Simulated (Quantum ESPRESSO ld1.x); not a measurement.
Values are calculated unless marked as measured or tabulated.
Task: Species: the fermium ion Fm11+. Configuration: [Hg] 5f7 6p2. Level of theory: scalar-relativistic Kohn-Sham, LDA (Slater exchange, VWN5 correlation), spin-polarised, spherical densities, point nucleus; open shells are filled with parallel spins first (ld1.x of Quantum ESPRESSO 7.5). Some entries of the table are withheld. Estimate them.

| orbital | occ. | eigenvalue (hartree) | <r^2> (bohr^2) | r(max) (bohr) |
|---|---|---|---|---|
| 1s up | 1 | -5258.1677 | 0.0002040 | 0.006893 |
| 1s down | 1 | -5258.1619 | 0.0002040 | 0.006893 |
| 2s up | 1 | -1021.7128 | 0.003016 | 0.04217 |
| 2s down | 1 | -1021.7062 | 0.003016 | 0.04217 |
| 2p up | 3 | -820.6687 | 0.002846 | 0.03709 |
| 2p down | 3 | -820.6610 | 0.002846 | 0.03709 |
| 3s up | 1 | -269.8491 | 0.01939 | 0.1202 |
| 3s down | 1 | -269.7971 | 0.01938 | 0.1202 |
| 3p up | 3 | -215.1795 | 0.02163 | 0.1254 |
| 3p down | 3 | -215.1246 | 0.02162 | 0.1254 |
| 3d up | 5 | -174.1769 | 0.01815 | 0.1029 |
| 3d down | 5 | -174.1314 | 0.01815 | 0.1029 |
| 4s up | 1 | -77.0580 | 0.08788 | 0.2666 |
| 4s down | 1 | -77.0172 | 0.08788 | 0.2666 |
| 4p up | 3 | -59.2805 | 0.1055 | 0.2896 |
| 4p down | 3 | -59.2417 | 0.1054 | 0.2896 |
| 4d up | 5 | -43.6719 | 0.1140 | 0.2919 |
| 4d down | 5 | -43.6292 | 0.1138 | 0.2920 |
| 4f up | 7 | -27.8897 | 0.1076 | 0.2492 |
| 4f down | 7 | -27.8331 | 0.1074 | 0.2493 |
| 5s up | 1 | -23.0788 | 0.3555 | 0.5415 |
| 5s down | 1 | -22.9199 | 0.3537 | 0.5406 |
| 5p up | 3 | -17.3283 | 0.4569 | 0.6068 |
| 5p down | 3 | -17.1372 | 0.4543 | 0.6055 |
| 5d up | 5 | -11.9008 | 0.5976 | 0.6736 |
| 5d down | 5 | -11.6844 | 0.5936 | 0.6715 |
| 6s up | 1 | -8.4861 | 1.416 | (1) |
| 6s down | 1 | -8.2461 | 1.427 | (2) |
| 5f up | 7 | -6.7660 | 0.9351 | 0.7846 |
| 6p up | 2 | -6.7596 | 1.891 | (3) |
| 6p down | 0 | -6.5428 | 1.927 | (4) |
| 5f down | 0 | -6.5290 | 0.9356 | 0.7805 |

Result: 
(1) 6s up r(max) (bohr): 1.085
(2) 6s down r(max) (bohr): 1.084
(3) 6p up r(max) (bohr): 1.253
(4) 6p down r(max) (bohr): 1.257

The calculation behind this needed 1 s of wall time on one thread (processor not recorded).
